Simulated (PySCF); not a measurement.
Al(Cl)(OH)2(NH3) (AlClH5NO2), SMILES N.[OH][Al]([OH])[Cl] (of its parts, which are bonded in the computed structure), neutral, multiplicity 1.

Geometry: r2SCAN-D4/def2-SVP. The structure was generated by enumeration; whether it is a known compound was not checked. One conformer was computed; it need not be the lowest.

These are IEF-PCM-PBE0/def2-SVP (PySCF) values and carry that method's errors.

The values are the electrostatic part of the solvation free energy, E(continuum) − E(gas) at the gas-phase geometry, in a cavity of scaled van der Waals radii (PySCF's table); cavitation and dispersion terms are not included. A continuum can't describe solvent molecules that bind to the metal. In vacuum the orbital gap is 8.01 eV. The dipole moment in vacuum is 3.55 D.

Computed values in water (ε = 78.36), chloroform (ε = 4.71), ethylethanoate (ε = 5.99):
| solvent | ε | ΔG(elec) (kcal/mol) | dipole (D) | gap (eV) |
|---|---|---|---|---|
| water | 78.36 | -17.0 | 4.03 | 8.75 |
| chloroform | 4.71 | -12.5 | 3.93 | 8.61 |
| ethylethanoate | 5.99 | -13.4 | 3.95 | 8.64 |
